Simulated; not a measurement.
The numbers below are computed, except where a source is named.
Initial-state core-level shifts of the californium ion Cf2+ when its valence configuration changes from [Rn] 5f10. Level of theory: scalar-relativistic Kohn-Sham, LDA (Slater exchange, Perdew-Wang correlation), spin-polarised, spherical densities, finite nucleus; open shells are filled with parallel spins first (spin-orbit coupling, left out, can overturn this in heavy ions); Fermi nuclear charge, rms radius 5.84 fm (estimated from 0.836 A^(1/3) + 0.57 fm) (a radial shooting solver on a logarithmic mesh with Libxc functionals). Shifts are changes of the shell-averaged eigenvalues in eV (positive: less bound); the change of the density at the nucleus, which sets a Mossbauer isomer shift, is in e/bohr^3, on a base of 1.144e+07.

valence               2s       4s       4f       6s  density at nucleus
5f9 7s1           -6.880   -7.124   -7.145   -5.264                +536
5f9 6d1           -5.195   -5.479   -5.501   -3.542                +131
5f9.5 7s0.5       -3.351   -3.470   -3.480   -2.601                +256
5f9 7p1           -8.453   -8.692   -8.711   -6.846                +142
5f8 7s1 7p1      -16.013  -16.519  -16.560  -12.276                +760
5f9.5 7p0.5       -4.148   -4.264   -4.273   -3.412                 +68
5f9 6d0.5 7p0.5   -6.826   -7.089   -7.110   -5.201                +137

Timing: 8 timed runs behind this needed 0.36 to 0.39 s of wall time each (median 0.38 s), on one thread (processor not recorded).
